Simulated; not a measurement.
Basis-set extrapolation for C$_{2}$H$_{7}$FOSSi (`CO[SiH](F)SC`) (PBE0-D4/def2-TZVP geometry, frozen core). Multiplicity 1, RHF reference.

```csv
,def2-TZVPP,def2-QZVPP
HF,-940.851334,-940.884629
MP2 correlation,-1.128434,-1.220388
CCSD(T) correlation,-1.222561,not run
```

Energies in hartree. Use E(X) = E(∞) + A·exp(−7.88·√X) for Hartree–Fock and E(X) = E(∞) + B·X^(−2.97) for correlation, with X = 3 and 4, and add CCSD(T) minus MP2 of the smaller set to the MP2 limit.

Problem. What is the CCSD(T) energy at the basis-set limit?

Solution. HF limit: -940.884629 + (-0.033295) × 0.13774 = -940.88922. MP2 limit: -1.220388 + (-0.091954) × 0.74074 = -1.28850. Higher-order term: -1.222561 − (-1.128434) = -0.09413. Total: -942.27185 hartree, 519.7 kJ/mol below CCSD(T)/def2-TZVPP.

Wall time of a run on this molecule: PBE0-D4/def2-TZVP relaxation, 88 s. It ran on one NVIDIA H100 GPU, with 2 threads of AMD EPYC 7R13. Shared host and GPU; development build.
